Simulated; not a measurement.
The gradient vanishes at this geometry of [CH4]+ (point group D4h).

```xyz
5

C      0.0000     0.0000     0.0000
H      1.1132     0.0000     0.0000
H      0.0000     1.1132     0.0000
H     -1.1132     0.0000     0.0000
H      0.0000    -1.1132     0.0000
```
Charge +1, spin multiplicity 2.

### Question
Is this stationary point a minimum or a saddle point for CAM-B3LYP/def2-TZVP, unrestricted? Give the evidence from the Hessian.

### Answer
Saddle of order 4, 1743i, 543i, 543i, 428i cm⁻¹. Modes (cm⁻¹): 1743i, 543i, 543i, 428i, 1330, 2748, 2825, 3067, 3067. The lowest imaginary mode moves mainly H2, H3, H4, H5. Stepping along it and relaxing lowers the energy by 21.1 kcal/mol: the bonds are kept, in a shape that is four-coordinate with largest angles of 141° and 141° (that point against this one: sorted bond angles differing by up to 39°), and the point group is then D2d (minimum). At the final point <S²> = 0.75.
